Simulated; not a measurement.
Values are calculated unless marked as measured or tabulated.
Removal energies from neutral darmstadtium, [Rn] 5f14 6d8 7s2, by Delta-SCF beside the eigenvalue of the level emptied. Level of theory: scalar-relativistic Kohn-Sham, r2SCAN, spin-polarised, spherical densities, finite nucleus; meta-GGA in the generalised Kohn-Sham scheme; Fermi nuclear charge, rms radius of each element as measured or else 0.836 A^(1/3) + 0.57 fm (a radial shooting solver on a logarithmic mesh with Libxc functionals). Open shells are filled with parallel spins first.

removed from    final configuration  Delta-SCF (eV)  -eigenvalue (eV)
6d                [Rn] 5f14 6d7 7s2          10.597             6.076
7s                [Rn] 5f14 6d8 7s1          11.570             8.242
6p            [Hg] 5f14 6p5 6d8 7s2          60.254            54.780
5f                [Rn] 5f13 6d8 7s2          66.244            58.051

Cost: 5 timed runs behind this took 0.45 to 0.48 s of wall time each (median 0.45 s), on one thread (processor not recorded).
